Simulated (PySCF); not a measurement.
AuCl4 (SMILES [Cl][Au-]([Cl])([Cl])[Cl]), charge -1, singlet, geometry from GFN2-xTB (such geometries of metal compounds can be far from the true shape) (core potentials on Au).

Here is a job for PySCF.
```python
from pyscf import gto, scf, dft

mol = gto.M(
    atom='''
Au   -0.000000   -0.000000   -0.000000
Cl    2.102423   -0.854466   -0.001531
Cl    0.854467    2.102417    0.004883
Cl   -2.102423    0.854466    0.001531
Cl   -0.854467   -2.102417   -0.004883
''',
    basis='def2-svpd',
    ecp={'Au': 'def2-svpd'},
    charge=-1,
    spin=0,
    verbose=4,
    max_memory=1800,
)

mf = dft.RKS(mol)
mf.xc = 'pbe0'
mf = mf.density_fit(auxbasis='def2-universal-jkfit')
mf.kernel()
```

Task: What does this run give for the Mulliken (on the basis functions themselves) charges in atom order, number of basis functions?

Result: 
The Mulliken (on the basis functions themselves) charges in atom order is Au1 0.96, Cl2 -0.49, Cl3 -0.49, Cl4 -0.49, Cl5 -0.49 and the number of basis functions is 143.
